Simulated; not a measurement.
All-electron atom: At59+ in [Ar] 3d7 6f1 (not the ground configuration).

All-electron calculation, Dirac Kohn-Sham, PBE, spin-unpolarised, spherical densities, point nucleus; open shells are shared between the two j in proportion to 2j + 1. Program: a radial shooting solver on a logarithmic mesh with Libxc functionals.

Energy parts (eV):
| part | energy |
|---|---|
| total | -534146.91 |
| kinetic | 643770.71 |
| electron-nucleus | -1248049.29 |
| Hartree | 77372.74 |
| exchange-correlation | -7241.07 |

Orbitals (lengths in bohr, moments of r in powers of bohr; r(90%) holds 90 % of the orbital's charge):
orbital      occ.  eigenvalue (eV)  r(90%)  small-component weight
1s1/2           2        -99729.78  0.0281                1.06e-01
2s1/2           2        -21215.09  0.0995                2.48e-02
2p1/2           2        -20574.59  0.0868                2.49e-02
2p3/2           4        -17951.41  0.0989                2.17e-02
3s1/2           2        -7780.739   0.235                9.00e-03
3p1/2           2        -7510.513   0.226                8.92e-03
3p3/2           4        -6869.535   0.246                8.06e-03
3d3/2         2.8        -6463.087   0.219                7.87e-03
3d5/2         4.2        -6323.632   0.224                7.65e-03
6f5/2    0.428571        -1395.273    1.08                1.46e-03
6f7/2    0.571429        -1389.956    1.08                1.45e-03

The highest occupied level is 6f7/2 at -1390.0 eV. Summed over all electrons, <r^2> = 1.117 bohr^2, which gives a Langevin (diamagnetic) susceptibility term of -0.884 x 10^-6 cm^3/mol. The density falls to 0.001 e/bohr^3 at r = 1.45 bohr.

Run on one thread of a shared host, so times are rough (Intel(R) Xeon(R) Platinum 8375C CPU @ 2.90GHz): 0.1 s of CPU time, 0.1 s wall, 13 iterations on 2476 mesh points.
